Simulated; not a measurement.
Kinetic energies: the exact non-interacting value of the Kohn-Sham orbitals and orbital-free approximations, as 100 (|E| - |E exact|)/|E exact|, negative where the magnitude is too small. Species: Ra2+ [Rn]; Tc2+ [Kr] 4d5; Ge2+ [Ar] 3d10 4s2; Ar [Ar]. All-electron calculation, non-relativistic Kohn-Sham, PBE, spin-polarised, spherical densities, point nucleus. Program: a radial shooting solver on a logarithmic mesh with Libxc functionals. Every spin shell is full or empty, so the densities are truly spherical. Functionals are evaluated on that one density, not self-consistently.

functional          Ra2+     Tc2+     Ge2+       Ar
exact (hartree)  23092.8  4203.72  2074.48  526.733
Thomas-Fermi       -4.46    -5.53    -6.17    -7.05
TF + vW           +29.82   +38.19   +42.13   +51.39
TF + vW/5          +2.40    +3.21    +3.49    +4.64
Thakkar            -0.79    -0.50    -0.52    -0.09
Pearson            -0.79    -0.96    -1.20    -1.42
LKT               +15.36   +20.38   +22.81   +29.12
PG1               +11.97   +16.05   +18.05   +23.47
DePristo-Kress     -0.18    -0.06    -0.14    +0.09
Ernzerhof          -0.45    -0.36    -0.44    +0.01

Cost: 4 timed runs behind this needed 0.15 to 0.34 s of wall time each, on one thread (processor not recorded).
